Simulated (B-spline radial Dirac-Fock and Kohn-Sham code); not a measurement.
# Cf⁵⁺: non-radiative channels of the 3d5/2 vacancy

System: Cf⁵⁺, configuration [Rn] 5f7, inside a Watson sphere of charge -5 and radius 1.8 Å (a model of the Madelung potential; inside it an electron's potential energy is raised by 40.0 eV).

Method: independent-particle rates on relativistic LDA orbitals of the hole state (multipoles up to L = 3, Coulomb Auger matrix elements, transition energies from Dirac-Fock). Computed with a radial B-spline solver. Kinetic energies are configuration averages from the vacuum level; the two-hole energies are estimated from single-hole states.

```tsv
transition	kinetic energy (eV)	width (meV)	share (%)
M5-N1N5	1412.3	127	3.1
M5-N2N5	1601.6	128	3.1
M5-N1N7	1823.6	75.1	1.8
M5-N3N5	1940.5	180	4.3
M5-N2N7	2013.8	50.2	1.2
M5-N4N5	2237.2	263	6.3
M5-N5N5	2298.2	287	6.9
M5-N4N7	2650.0	162	3.9
M5-N5N6	2694.6	253	6.1
M5-N5N7	2713.2	411	9.9
M5-N5O1	2825.7	28.6	0.7
M5-N5O2	2905.9	31.2	0.8
M5-N5O3	2992.3	45.0	1.1
M5-N4O5	3066.8	36.3	0.9
M5-N6N7	3106.6	738	17.8
M5-N5O4	3113.3	53.9	1.3
M5-N7N7	3123.8	502	12.1
M5-N5O5	3127.1	98.9	2.4
M5-N6O5	3524.7	32.7	0.8
M5-N7O4	3527.2	30.6	0.7
M5-N7O5	3540.7	65.8	1.6
M5-N6O7	3658.4	35.1	0.8
M5-N7O6	3672.2	43.2	1.0
M5-N7O7	3674.4	53.8	1.3
```

The listed channels hold 90 % of the non-radiative rate. Summed by principal shells, of 4.15 eV in all: MNN 80.2 %, MNO 17.8 %, MOO 1.1 %, MNP 0.8 %.
